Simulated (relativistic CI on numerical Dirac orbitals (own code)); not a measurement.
**Line list: Electric-dipole lines, Ac⁸⁷⁺**

Calculated at this level of theory: Dirac-Coulomb-Breit CI, separate exchange-only KLI orbitals for each configuration, a model potential for QED, unscaled Slater integrals (own radial code, finite nucleus).

CI space: 1s2, 1s.2s, 1s.2p, 1s.3s, 1s.3p, 1s.3d, 1s.4s, 1s.4p, 1s.4d, 1s.4f, 1s.5s, 1s.5p, 1s.5d, 1s.5f, 1s.5g, 1s.6s, 1s.6p, 1s.6d, 2s2. Levels of other configurations are missing.

```
λ vac (Å)             Lower             Upper   A (s⁻¹)        gf  Branching (%)
   0.1334      1s2 1S_0 [1]   1s.2p 1P°_1 [7]  4.49e+16  3.60e-01           99.9
   0.1391      1s2 1S_0 [1]   1s.2p 3P°_1 [3]  2.64e+16  2.29e-01          100.0
   0.5165   1s.2p 3P°_1 [3]   1s.4d 3D_2 [23]  1.38e+15  2.77e-01           66.3
   0.6076   1s.2p 3P°_2 [6]   1s.4d 3D_3 [26]  1.24e+15  4.81e-01           74.3
   0.6590    1s.2s 3S_1 [2]  1s.3p 3P°_2 [12]  1.03e+15  3.36e-01           92.9
   0.6635   1s.2p 3P°_1 [3]   1s.3d 3D_1 [14]  1.28e+15  2.54e-01           28.5
   0.6637   1s.2p 3P°_1 [3]   1s.3d 3D_2 [13]  3.84e+15  1.27e+00           81.6
   0.6669   1s.2p 3P°_0 [5]   1s.3d 3D_1 [14]  2.55e+15  5.10e-01           56.6
   0.7003    1s.2s 3S_1 [2]   1s.3p 3P°_1 [9]  1.26e+15  2.78e-01           16.0
   0.8132   1s.2p 3P°_2 [6]   1s.3d 3D_3 [16]  3.81e+15  2.65e+00           98.9
   0.8163   1s.2p 1P°_1 [7]   1s.3d 1D_2 [17]  3.42e+15  1.71e+00           84.1
   1.5765  1s.3p 3P°_2 [12]   1s.5d 3D_3 [40]  2.08e+14  5.41e-01           23.8
   1.5782   1s.3d 3D_2 [13]  1s.5f 3F°_3 [41]  2.77e+14  7.24e-01           58.8
   1.6322   1s.3d 3D_3 [16]  1s.5f 3F°_4 [45]  2.73e+14  9.82e-01           61.2
   1.6332   1s.3d 1D_2 [17]  1s.5f 1F°_3 [47]  2.60e+14  7.28e-01           58.3
   1.9239   1s.3p 3P°_1 [9]   1s.4d 3D_2 [23]  3.18e+14  8.81e-01           15.2
   2.2718  1s.3p 3P°_2 [12]   1s.4d 3D_3 [26]  4.16e+14  2.25e+00           24.9
   2.2754   1s.3d 3D_2 [13]  1s.4f 3F°_3 [27]  8.11e+14  4.41e+00           90.4
   2.2780   1s.3d 3D_1 [14]  1s.4f 3F°_2 [28]  7.29e+14  2.84e+00           81.4
   2.2790  1s.3p 1P°_1 [15]   1s.4d 1D_2 [29]  3.75e+14  1.46e+00           20.9
   2.3764   1s.3d 3D_3 [16]  1s.4f 3F°_4 [30]  8.23e+14  6.27e+00           96.6
   2.3781   1s.3d 1D_2 [17]  1s.4f 1F°_3 [31]  7.83e+14  4.65e+00           91.9
   3.2066    1s.2s 3S_1 [2]   1s.2p 3P°_2 [6]  5.91e+13  4.55e-01           27.3
   4.2254  1s.4p 3P°_1 [19]   1s.5d 3D_2 [37]  5.53e+13  7.41e-01            5.0
   4.8919  1s.4p 3P°_2 [22]   1s.5d 3D_3 [40]  8.53e+13  2.14e+00            9.8
   4.8992   1s.4d 3D_2 [23]  1s.5f 3F°_3 [41]  1.47e+14  3.70e+00           31.2
   4.9040   1s.4d 3D_1 [24]  1s.5f 3F°_2 [42]  1.32e+14  2.38e+00           28.1
   4.9056  1s.4p 1P°_1 [25]   1s.5d 1D_2 [43]  7.71e+13  1.39e+00            8.2
   5.0866   1s.4d 3D_3 [26]  1s.5f 3F°_4 [45]  1.55e+14  5.41e+00           34.7
   5.0869  1s.4f 3F°_3 [27]   1s.5g 3G_4 [44]  2.52e+14  8.78e+00           94.4
   5.0889  1s.4f 3F°_2 [28]   1s.5g 3G_3 [46]  2.39e+14  6.51e+00           89.9
   5.0900   1s.4d 1D_2 [29]  1s.5f 1F°_3 [47]  1.48e+14  4.01e+00           33.1
   5.1739  1s.4f 3F°_4 [30]   1s.5g 3G_5 [48]  2.55e+14  1.12e+01           97.8
   5.1753  1s.4f 1F°_3 [31]   1s.5g 1G_4 [49]  2.48e+14  8.95e+00           95.1
   5.5655  1s.4p 3P°_2 [22]   1s.5s 3S_1 [32]  4.94e+13  6.89e-01           14.3
   9.0132  1s.5p 3P°_2 [36]   1s.6d 3D_3 [58]  2.51e+13  2.14e+00            4.9
   9.0365  1s.5p 1P°_1 [39]   1s.6d 1D_2 [59]  2.28e+13  1.40e+00            4.1
   10.809    1s.3s 3S_1 [8]  1s.3p 3P°_2 [12]  9.54e+12  8.36e-01            0.9
   11.077   1s.3p 3P°_1 [9]   1s.3d 3D_2 [13]  5.95e+12  5.47e-01            0.1
   25.964   1s.4s 3S_1 [18]  1s.4p 3P°_2 [22]  2.35e+12  1.19e+00            0.3
   26.553  1s.4p 3P°_1 [19]   1s.4d 3D_2 [23]  1.85e+12  9.80e-01            0.1
   51.342   1s.5s 3S_1 [32]  1s.5p 3P°_2 [36]  7.71e+11  1.52e+00            0.2
   52.454  1s.5p 3P°_1 [33]   1s.5d 3D_2 [37]  6.61e+11  1.36e+00            0.1
   89.614   1s.6s 3S_1 [50]  1s.6p 3P°_2 [54]  3.08e+11  1.85e+00            0.1
   91.504  1s.6p 3P°_1 [51]   1s.6d 3D_2 [55]  2.74e+11  1.72e+00            0.0
```

Terms are leading LS components. Brackets give the number of a level in order of energy, since labels repeat. The list gives strong lines, with weight on those to low levels, without lines whose two gauges differ by over a factor of 2.5, among the lowest 59 of 60 levels, so that lines to higher ones, which can be the strongest, are missing. Levels whose partners in the same complex of configurations lie outside the list can be far off, and so can their lines. Rates are taken at the computed energies, electric ones in the length gauge.

At this charge energies of transitions that change n are usually good to better than 1 %, and those within a shell (Δn = 0) to a few per cent.

LS names give the leading component of a level, which can be under half, so a name can repeat, a term be missing and a line seem to break the LS rules.

Cost: a run of the calculation behind this needed 2.5 s (wall time) on one thread (processor not recorded).
